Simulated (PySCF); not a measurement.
**The 13-electron isoelectronic series, non-relativistic**

Calculated with PySCF 2.14 from differences of total energies of unrestricted determinants, without spin-orbit coupling. Each ion has its own even-tempered basis scaled to its charge (20s14p6d5f for the first); frozen: 1s2. Ionisation energies in eV, correlation energies of the ion in mhartree.

```
  ion      configuration      UHF      LDA      PBE     PBE0   r2SCAN  MP2 (outer shells)  CCSD (outer shells)  E_corr MP2  E_corr CCSD(T)  NIST (with spin-orbit, Breit and QED)
  S³⁺  [Ne] 3s2 3p1 (2P)   46.629   47.346   47.383   47.396   47.501              47.030                  n/a      -368.1             n/a                     47.222 ± 0.012 (s)
 Ti⁹⁺  [Ne] 3s2 3p1 (2P)   214.94   216.05   216.10   216.05   216.17              215.45               215.53      -400.2          -424.8                          215.92 ± 0.12
Zn¹⁷⁺  [Ne] 3s2 3p1 (2P)   610.91   612.35   612.52   612.39   612.45              611.43               611.43      -426.7          -456.7                        613.3 ± 2.4 (s)
Sr²⁵⁺  [Ne] 3s2 3p1 (2P)   1200.9   1202.5   1202.9   1202.7   1202.7              1201.4               1201.3      -449.2          -485.5                           1211 ± 6 (s)
Pd³³⁺  [Ne] 3s2 3p1 (2P)   1984.5   1986.4   1987.0   1986.7   1986.5              1984.9               1984.7      -463.8          -505.0                           2016 ± 9 (s)
Xe⁴¹⁺  [Ne] 3s2 3p1 (2P)   2961.8   2963.8   2964.7   2964.2   2963.9              2962.1               2961.8      -481.3          -529.0                           3068 ± 4 (t)
Sm⁴⁹⁺  [Ne] 3s2 3p1 (2P)   4132.4   4134.5   4135.7   4135.2   4134.6              4132.6               4132.2      -494.9          -547.9                           4337 ± 4 (t)
Yb⁵⁷⁺  [Ne] 3s2 3p1 (2P)   5496.8   5499.0   5500.4   5499.8   5499.1              5496.8               5496.3      -509.3          -568.8                           5860 ± 6 (t)
Pt⁶⁵⁺  [Ne] 3s2 3p1 (2P)   7054.4   7056.7   7058.4   7057.7   7056.8              7054.3               7053.7      -524.1          -589.9                          7660 ± 30 (t)
Rn⁷³⁺  [Ne] 3s2 3p1 (2P)   8805.6   8807.9   8809.9   8809.1   8808.1              8805.5               8804.9      -544.5          -618.3                          9780 ± 90 (t)
Pu⁸¹⁺  [Ne] 3s2 3p1 (2P)  10750.2  10752.7  10754.9  10754.1  10752.9             10749.8              10749.1      -552.2          -631.1                        12260 ± 160 (t)
Ds⁹⁷⁺  [Ne] 3s2 3p1 (2P)  15219.7  15222.2  15225.1  15224.0  15222.6             15218.9              15217.9      -577.9          -669.9                        18600 ± 400 (t)
```

**Question.** Interpolate the row of No⁸⁹⁺.

**Answer.** configuration [Ne] 3s2 3p1 (2P); UHF 12888.2; LDA 12890.7; PBE 12893.3; PBE0 12892.3; r2SCAN 12891.0; MP2 (outer shells) 12887.6; CCSD (outer shells) 12886.8; E_corr MP2 -563.9; E_corr CCSD(T) -648.9; NIST (with spin-orbit, Breit and QED) 15200 ± 300 (t).

Each ion has its own basis, so a series isn't perfectly smooth.

NIST values marked (s) are semi-empirical, (t) theoretical. Open shells are high-spin determinants of the terms that Hund's rules give.

All relativistic terms are absent from the calculated values; where these lie close to NIST, scalar and spin-orbit shifts of opposite sign can cancel.
